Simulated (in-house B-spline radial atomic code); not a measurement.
# RPA and G0W0 on LC-wPBE: Mc

Configuration [Rn] 5f14 6d10 7s2 7p3, highest spin, mean-field start LC-wPBE. Computed with an all-electron radial atomic-structure program (B-spline basis): all electrons, scalar-relativistic (spin-free one-electron X2C), finite nucleus, each spin shell either full or empty, empty states to l = 9 with an (l + 1/2)⁻⁴ tail; G0W0 by contour deformation at full frequency.

Without the two-electron picture change, the correlation of inner shells comes somewhat too large for so heavy an element.

Spin-orbit coupling, left out, splits p levels strongly here.

Command:
```bash
python run_gw.py task.json out
```
Settings (radii: box in bohr, nucleus in fm):
```
Z                        115
electrons                115
configuration            [Rn] 5f14 6d10 7s2 7p3
hamiltonian              x2c
method                   lc_wpbe
lmax                     9
rms_radius               6.10357
spin_polarised           True
box_radius               40
intervals                71
```

Time taken, with all properties: 38 s on 1 thread of Arm Neoverse N1, on a shared host.

Energies (hartree):

```json
{"term": "mean-field total", "value": "-50569.42666"}
{"term": "Hartree-Fock functional on these orbitals", "value": "-50550.12408"}
{"term": "direct second order", "value": "-12.501"}
{"term": "second-order exchange", "value": "2.9864"}
{"term": "SOSEX correction", "value": "2.8469"}
```

Task: What is the RPA correlation energy, and what remains with SOSEX?

Result: RPA gives -11.1 hartree (-2.63 eV per electron); RPA + SOSEX gives -8.253, and the second-order doubles -9.515 hartree (no singles). SOSEX takes back 26 % of the RPA value.

Quasi-particle levels (eV):

| level | occupied | mean field | Σx - vxc | Σc | QP weight | G0W0 |
| --- | --- | --- | --- | --- | --- | --- |
| 7p up | yes | -8.145 | 0.13 | ? | ? | ? |
| 7s down | yes | -20.915 | 0.27 | -1.22 | 0.918 | -21.868 |
| 6d down | yes | -25.488 | -2.20 | 0.53 | 0.893 | -27.163 |

G0W0 = mean field + (Σx - vxc) + Σc, with Σc (partial-wave tail included) taken at the quasi-particle energy. Only the outer levels were computed. Levels of low weight are left out.

Task: Where does G0W0 put 7p up?

Result: At -8.527 eV, with Σc = -0.51 eV and a quasi-particle weight of 0.948.
